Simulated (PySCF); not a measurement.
Task: Write Cartesian coordinates for InChI=1S/C2H9BSi/c1-3(2)4/h1-2,4H3 as optimised with PBE0-D3(BJ)/def2-SVP.

Result: 
```xyz
13
C2H9BSi angstrom
B      0.0976    0.1480   -0.0092
C      1.6637    0.1814   -0.0494
H      2.1091    1.1800   -0.1786
H      2.0713   -0.5037   -0.8121
H      2.0259   -0.2325    0.9117
C     -0.7236    1.4834    0.0224
H     -0.5242    2.0143   -0.9284
H     -0.3266    2.1537    0.8063
H     -1.8125    1.3959    0.1436
Si    -0.9057   -1.6227    0.0209
H     -1.7236   -1.7242    1.2767
H     -0.0448   -2.8476   -0.0574
H     -1.8760   -1.6781   -1.1243
```

Any rigid rotation of these coordinates is as good. Atoms count from 1 in this order. B1 (boron bonded to 2 C and Si) is planar (angles 120.8°, 120.4° and 118.8°, sum 360.0°, 0.01 Å off the plane of its three neighbours). Si10 (silicon bonded to B and 3 H) is distorted tetrahedral (angles from 106.4° to 115.3°). The 4 heavy atoms lie in one plane (0.002 Å rms).

Bonds between heavy atoms (Å): B1–C2 1.567, B1–C6 1.568, B1–Si10 2.035.

The calculation used PBE0-D3(BJ)/def2-SVP geometry optimisation, gas phase (PySCF 2.14.0).

Point group: near Cs, missed by 0.35 Å at most; the miss may be what the optimiser left on a soft mode. No PBE0-D3(BJ)/def2-SVP frequencies stand behind this structure, so it isn't proved a minimum.

The PBE0-D3(BJ)/def2-SVP geometry optimisation behind this (13 atoms in its input) took 34 s of wall time on one thread of Arm Neoverse N1, with a peak memory of 0.4 GiB. The host was shared, so the time is rough.
